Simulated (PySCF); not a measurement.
A species of formula C8H15P has this rotational fingerprint, computed with PBE0/pcSseg-1 in PySCF (dipole) on a GFN2-xTB geometry, gas phase:

| Quantity | Value |
| --- | --- |
| Rotational constants | A = 2033, B = 968.1, C = 836.3 MHz |
| Dipole components | \|μa\| = 1.11 D, \|μb\| = 0.40 D, \|μc\| = 1.09 D |
| Inertial defect | -166.28 u·Å² |
| κ | -0.78 |

**Question.** Which candidate fits, each taken in the one conformer that was computed?
A. `[CH:1]#[C:2][CH2:3][P:4](=[CH2:5])([CH2:6][CH3:7])[CH2:8][CH3:9]` with C2–C3–P4–C5 -148°, C3–P4–C6–C7 -69°, C3–P4–C8–C9 -59°
B. `[CH3:1][CH:2]([CH3:3])[C:4]1=[CH:5][P:6]([CH3:7])[CH2:8][CH2:9]1` with C1–C2–C4–C5 14°, C4–C5–P6–C7 -89°, C5–P6–C8–C9 -19°, P6–C8–C9–C4 23°, C2–C4–C9–C8 165°
C. `[CH:1]#[C:2][CH2:3][P:4]([CH3:5])[CH2:6][CH2:7][CH2:8][CH3:9]` with C2–C3–P4–C5 66°, C3–P4–C6–C7 -171°, P4–C6–C7–C8 -54°, C6–C7–C8–C9 -64°
D. `[CH3:1][CH:2]1[CH2:3][P:4]([CH:5]2[CH2:6][CH2:7][CH2:8]2)[CH2:9]1` with C3–P4–C5–C6 169°, C1–C2–C3–P4 -135°, C2–C3–P4–C5 -85°, P4–C5–C6–C7 100°, C5–C6–C7–C8 13°
E. `[CH2:1]1[CH2:2][CH2:3][P:4]([CH:5]2[CH2:6][CH2:7]2)[CH2:8][CH2:9]1` with C3–P4–C5–C6 98°, C9–C1–C2–C3 62°, C1–C2–C3–P4 -66°, C2–C3–P4–C5 160°, P4–C5–C6–C7 108°
F. `[CH3:1][CH2:2][P:3]1[CH2:4][C:5]([CH3:6])=[C:7]([CH3:8])[CH2:9]1` with C1–C2–P3–C4 -83°, C2–P3–C4–C5 -78°, P3–C4–C5–C6 167°, C5–C7–C9–P3 15°, C2–P3–C9–C7 79°

**Answer.** F. It is CCP1CC(C)=C(C)C1, an asymmetric top, point group C1. The candidates at the same level (rigid rotor, commonest isotopes):

| SMILES | A (MHz) | B (MHz) | C (MHz) | μa (D) | μb (D) | μc (D) | Δ (u·Å²) | point group | rotor |
| --- | --- | --- | --- | --- | --- | --- | --- | --- | --- |
| CCP1CC(C)=C(C)C1 | 2033 | 968.1 | 836.3 | 1.11 | 0.40 | 1.09 | -166.28 | C1 | asymmetric top |
| CC1CP(C2CCC2)C1 | 3618 | 757.2 | 722.4 | 0.40 | 0.00 | 1.39 | -107.56 | Cs | near-prolate asymmetric top |
| C1CCP(C2CC2)CC1 | 3116 | 853.1 | 731.7 | 0.25 | 0.00 | 1.21 | -63.90 | Cs | asymmetric top |
| C#CCP(C)CCCC | 3067 | 622.7 | 590.2 | 0.73 | 0.77 | 1.07 | -120.20 | C1 | near-prolate asymmetric top |
| C#CCP(=C)(CC)CC | 1418 | 1233 | 962.5 | 2.38 | 1.28 | 1.46 | -241.01 | C1 | asymmetric top |
| CC(C)C1=CP(C)CC1 | 2464 | 833.2 | 785.8 | 1.37 | 1.17 | 0.75 | -168.52 | C1 | near-prolate asymmetric top |

`C#CCP(C)CCCC` has A 51 % too high; `C1CCP(C2CC2)CC1` has A 53 % too high; `C#CCP(=C)(CC)CC` has A 30 % too low; `CC1CP(C2CCC2)C1` has A 78 % too high; `CC(C)C1=CP(C)CC1` has A 21 % too high. No structure here is proved a minimum.

Run times: 6 timed runs behind this (PBE0/pcSseg-1 NMR shielding; inputs of 24 atoms) needed 54 s to 2.2 min of wall time each (median 62 s), on one thread of Arm Neoverse V1 or Intel Xeon Platinum 8488C (where recorded). Some hosts were shared with other jobs, which can slow a run.
